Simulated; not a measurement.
The program was given this input:
Input:
```yaml
crystal:
  periodic: [false, false, false]
  atoms:
    - {symbol: Br, position_ang: [1.88530000, -0.43270000, -0.15840000]}
    - {symbol: C, position_ang: [-0.00000000, -0.00000000, -0.00000000]}
    - {symbol: Br, position_ang: [-0.26770000, 1.88070000, -0.39740000]}
    - {symbol: Br, position_ang: [-0.59920000, -0.37070000, 1.80840000]}
    - {symbol: Br, position_ang: [-1.01850000, -1.07720000, -1.25260000]}
basis:
  gaussian:
    orbitals: 3-21G.json
hamiltonian:
  xc: pbe0
total_charge: -1
magnetization: {spin_polarized: true, initial_magnetization: 1}
```
The basis file holds 3-21G in the JSON format of the Basis Set Exchange.

Task: What <S^2> does the program with PBE0/3-21G give?

Result: 0.751

Task: What total energy does PBE0/3-21G give?

Result: -10283.7592 Eh

Task: Estimate the number of basis functions that PBE0/3-21G returns for this input, with Cartesian d shells (six functions each).

Result: 101

The anion was computed at the fixed geometry given, without relaxation.
